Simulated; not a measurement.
All-electron atom: Sn47+ in [He] 2s1.

All-electron calculation, Dirac Kohn-Sham, PBE, spin-unpolarised, spherical densities, finite nucleus; Fermi nuclear charge, rms radius 4.6519 fm. Program: a radial shooting solver on a logarithmic mesh with Libxc functionals.

Energy parts (hartree):
total: -2861.17017
kinetic: 3076.51674
electron-nucleus: -5991.68804
Hartree: 90.95641
exchange-correlation: -36.95527

Orbitals (lengths in bohr, moments of r in powers of bohr):
| orbital | occ. | eigenvalue (hartree) | <r> | <r^2> | <1/r> | <r^4> |
|---|---|---|---|---|---|---|
| 1s1/2 | 2 | -1239.111 | 0.02890 | 0.001128 | 53.29 | 3.300e-06 |
| 2s1/2 | 1 | -302.0202 | 0.1171 | 0.01614 | 13.25 | 0.0004344 |

The highest occupied level is 2s1/2 at -8218.4 eV. The density falls to 0.001 e/bohr^3 at r = 0.40 bohr. The electron density at the nucleus is 1.789e+05 e/bohr^3. Summed over all electrons, <r^2> = 0.01839 bohr^2, which gives a Langevin (diamagnetic) susceptibility term of -0.0146 x 10^-6 cm^3/mol.

Cost: the run behind this took 0.02 s of wall time on one thread of AMD EPYC 7R43. The host was shared, so the time is rough.
